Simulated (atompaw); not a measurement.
## Building the PAW (atompaw) potential for gallium (PBE, scalar-relativistic).

| Property | Result |
| --- | --- |
| Element | Ga |
| Generator | atompaw 4.2.0.5 |
| Type | PAW |
| Functional | PBE |
| Relativity | scalar-relativistic |
| Frozen core | [Ar] 3d10 |
| Valence charge | 3 |
| Reference configuration | 4s2 4p1 |
| Partial waves | 4s (bound): rc 2.75 bohr; 4s channel at 0.7 Ry: rc 2.75 bohr; 4p (bound): rc 2.75 bohr; 4p channel at 1 Ry: rc 2.75 bohr; 4d channel at 0.35 Ry: rc 2.75 bohr |
| Local potential | troulliermartins scheme with l = 3 at 0 Ry, radius 2.15 bohr |
| Core correction | smooth core density matched at 2.00 bohr |
| Augmentation charge | sinc compensation charge, radius 2.20 bohr; PAW radius 2.75 bohr; waves and projectors: custom polynom2 7 10 vanderbiltortho |

All-electron outer shells of the reference configuration (PBE, scalar-relativistic, ld1.x):

| shell | level (eV) | outermost node (bohr) | outermost maximum (bohr) |
| --- | --- | --- | --- |
| 3p | -98.86 | 0.24 | 0.56 |
| 3d | -19.15 | – | 0.53 |
| 4s | -8.95 | 0.81 | 1.90 |
| 4p | -2.58 | 0.87 | 2.53 |

(1) Estimate the cutoffs (Ry, on a coarse ladder) from which the occupation-weighted sum of valence levels, in a spherical-Bessel basis at the reference potential, stays within 10 and 1 mRy of its value at 400 Ry.

(2) What does a ghost test show?

(3) Is the overlap operator S = 1 + Σ q|β⟩⟨β| positive definite (Bessel basis up to 400 Ry)?

(4) Which valence shell sets the plane-wave cutoff?

Results:

(1) 8 Ry and 21 Ry.

(2) No extra level below or beside the all-electron valence levels (s, p, d, f tested). The logarithmic derivative shows an extra or strongly shifted pseudo pole above the reference energy (d near 1.42 Ry).

(3) Yes: its lowest eigenvalue is 0.82 (s channel).

(4) 4s: its level needs 15 Ry to come within 1 mRy, against 12 Ry for 4p.

Run time: the atompaw run behind this took 7.4 s on one thread (processor not recorded).
